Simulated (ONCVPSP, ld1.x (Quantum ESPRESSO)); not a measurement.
Hardness and transferability of assorted potentials

Generated with ld1.x 7.5 (TM, RRKJ, ultrasoft, PAW), atompaw 4.2 or ONCVPSP 4.0.1. The cutoff is in Ry: for ld1.x and atompaw files where the sum of valence levels is converged to 10 mRy in a Bessel basis, for ONCV files where the hardest occupied wave has 1 mHa per electron of residual kinetic energy. The error is the largest all-electron minus pseudo excitation energy over each file’s own four to seven test configurations (ionisations up to +4, promotions, holes and added fractions of an electron), all of which were solved. The labels leave out finer settings (local radius, basis sizes, second energies), which also bear on the numbers. Spin-polarised tests are not counted. The rows are a selection from randomly drawn settings: files with unsolved tests, undetermined cutoffs or missed reference levels are left out.

A true bound ghost makes a file unfit for plane-wave use even where its test errors are small: the radial tests pick states by their node count and pass the ghost by.

| element | potential | cutoff (Ry) | largest error (meV) | bound ghosts |
| --- | --- | --- | --- | --- |
| Br | ONCV, PBE, scalar-relativistic, rc 1.45/1.65 (sp), local smoothed, core correction no, reference 4s2 4p5, qcut 3.5/5.2, projectors 2/3 | 79 | -44 | none |
| Te | ONCV, revPBE, scalar-relativistic, rc 1.20/1.10/1.25 (spd), local smoothed, core correction yes, reference 4s2 4p6 4d10 5s2 5p3.75, qcut 10.5/13.9/10.3, projectors 2/3/2 | 125 | -5.1 | none |
| I | ONCV, PBE, scalar-relativistic, rc 1.20/1.40/1.38 (spd), local smoothed, core correction no, reference 4s2 4p6 4d10 5s2 5p5, qcut 13.1/12.4/10.4, projectors 2/3/2 | 113 | +29 | none |
| Nd | ONCV, PBE, scalar-relativistic, rc 2.00/1.90/3.20 (spd), local smoothed, core correction yes, reference 5s2 5p6 5d1 6s1.75, qcut 5.4/4.5/4.6, projectors 3/3/2 | 23 | -11 | none |
| Ra | ONCV, LDA (Perdew-Zunger), scalar-relativistic, rc 2.70/3.20/3.00 (spd), local smoothed, core correction yes, reference 6s2 6p6 7s1.5, qcut 5.3/5/3.2, projectors 2/1/1 | 19 | +2.3 | none |

**Question.** Fill in the row for Mn: ONCV, PBE, scalar-relativistic, rc 1.70/1.05/1.65 (spd), local smoothed, core correction yes, reference 3s2 3p6 3d5 4s2, qcut 8.3/12.6/8.3, projectors 2/1/2.

**Answer.** cutoff 87 Ry, largest error +42 meV, bound ghosts: none.

**Question.** Fill in the row for Se: RRKJ, PBE, scalar-relativistic, rc 1.10/1.85/2.06 (spd), local s, core correction yes, reference 4s2 4p4.

**Answer.** cutoff 80 Ry, largest error -111 meV, bound ghosts: p.

Cost: 7 timed runs behind this took 1.9 to 4.8 s of wall time each (median 3.6 s), on one thread (processor not recorded).
